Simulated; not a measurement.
Reactions of C2H5FSSi (`FC=C([SiH3])S`).

Isolated molecules relaxed with PBE0-D4/def2-TZVP; ΔE leaves out vibrations. CCSD(T)/CBS adds triple-zeta CCSD(T) − MP2 to the extrapolated MP2 energy (def2 sets, frozen cores). This one scheme is used for every species. Double bonds are as drawn, so ΔE can hold a change between cis and trans. DFT in def2-TZVPP. Elements past krypton have def2 core potentials. For Br, Sb, Sn outer-core shells are correlated without core-valence functions, which leaves a few kJ/mol of doubt a bond. Scalar relativity is left out up to krypton. One conformer a species, not always the lowest.

| reaction | PBE-D4 (eV) | MP2/CBS(def2) (eV) | PBE0-D4 (eV) | CCSD(T)/CBS(def2) (eV) |
| --- | --- | --- | --- | --- |
| `F/C=C(\[SiH3])S` → `CC1(F)[SiH2]S1` | -0.88 | -0.94 | -0.92 | -0.82 |
| `F/C=C(\[SiH3])S` + H₂ → `F/C=C/[SiH3]` + H₂S | -0.66 | -0.70 | -0.76 | -0.78 |
| `F/C=C(\[SiH3])S` + `[NH2][SnH]([OH])[F]` → `[NH2][SnH]([F])[O][SiH3]` + `F/C=C\S` | -0.94 | -1.11 | -1.02 | -1.12 |
| `F/C=C(\[SiH3])S` + H₂ → `F/C=C\S` + SiH₄ | -0.24 | -0.18 | -0.29 | -0.26 |
| `F/C=C(\[SiH3])S` + `[NH2][SbH][OH]` → `[OH][SbH][NH][SiH3]` + `F/C=C\S` | -0.61 | -0.71 | -0.65 | -0.70 |
| `F/C=C(\[SiH3])S` → `C[Si@H]1S[C@H]1F` | -1.24 | -1.29 | -1.29 | -1.16 |
| `F/C=C(\[SiH3])S` → `F[Si]1(S)CC1` | -2.68 | -3.01 | -2.82 | -2.82 |
| `F/C=C(\[SiH3])S` + `O[SiH](O)Br` → `O[SiH](Br)O[SiH3]` + `F/C=C\S` | -0.97 | -1.13 | -1.05 | -1.14 |
| `F/C=C(\[SiH3])S` → `F/C(S)=C\[SiH3]` | -0.14 | -0.12 | -0.15 | -0.12 |
| `F/C=C(\[SiH3])S` + `NC(O)(F)F` → `OC(F)(F)N[SiH3]` + `F/C=C\S` | -0.47 | -0.54 | -0.50 | -0.54 |

Largest T1 diagnostic: 0.014, for `[NH2][SbH][OH]`.

Wall-clock times of runs on species here (2 to 11 atoms): PBE-D4/def2-TZVPP single point (18 runs), 0.1 to 4.1 s each; PBE0-D4/def2-TZVP vibrational analysis (12 runs), 0.15 s to 3 min each. They ran on 2 to 4 threads of various AMD EPYC, Arm Neoverse and Intel Xeon processors (where recorded). Some hosts were shared, so the times are rough. The program was a development build.
